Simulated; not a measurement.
Results of a calculation; reference values are marked as such.
Ionisation of U3+, [Rn] 5f3, to U4+, [Rn] 5f2, under several functionals. Scalar-relativistic Kohn-Sham, spin-polarised, spherical densities, point nucleus; open shells are filled with parallel spins first (spin-orbit coupling, left out, can overturn this in heavy ions); a radial shooting solver on a logarithmic mesh with Libxc functionals.

[
 {"functional": "exchange-only LDA", "E(U3+) (hartree)": "-27954.1263", "Exc (hartree)": "-447.7303", "IE (eV)": "31.969", "-e(HOMO) (eV)": "25.149", "<r> HOMO (bohr)": "1.413", "IE error (eV)": "-4.731"},
 {"functional": "exchange-only B88", "E(U3+) (hartree)": "-27974.0899", "Exc (hartree)": "-467.5735", "IE (eV)": "32.059", "-e(HOMO) (eV)": "25.236", "<r> HOMO (bohr)": "1.412", "IE error (eV)": "-4.641"},
 {"functional": "OLYP", "E(U3+) (hartree)": "-27986.8584", "Exc (hartree)": "-480.7144", "IE (eV)": "33.627", "-e(HOMO) (eV)": "26.686", "<r> HOMO (bohr)": "1.392", "IE error (eV)": "-3.073"},
 {"functional": "PBE", "E(U3+) (hartree)": "-27977.7532", "Exc (hartree)": "-471.3096", "IE (eV)": "33.324", "-e(HOMO) (eV)": "26.438", "<r> HOMO (bohr)": "1.403", "IE error (eV)": "-3.376"},
 {"functional": "LDA (Slater exchange, Perdew-Wang correlation)", "E(U3+) (hartree)": "-27963.7627", "Exc (hartree)": "-457.4451", "IE (eV)": "33.516", "-e(HOMO) (eV)": "26.618", "<r> HOMO (bohr)": "1.402", "IE error (eV)": "-3.184"}
]

NIST Atomic Spectra Database: 37 eV (measured). Closest: OLYP. The Delta-SCF values span 1.66 eV, the total energies 32.73 hartree. The highest occupied level is 5f. Open shells are spherical and high-spin; term and fine-structure splittings are not resolved. Spin-orbit splitting is averaged out at the scalar-relativistic level.

Time and hardware: 10 timed runs behind this took 0.45 to 0.49 s of wall time each (median 0.47 s), on one thread (processor not recorded).
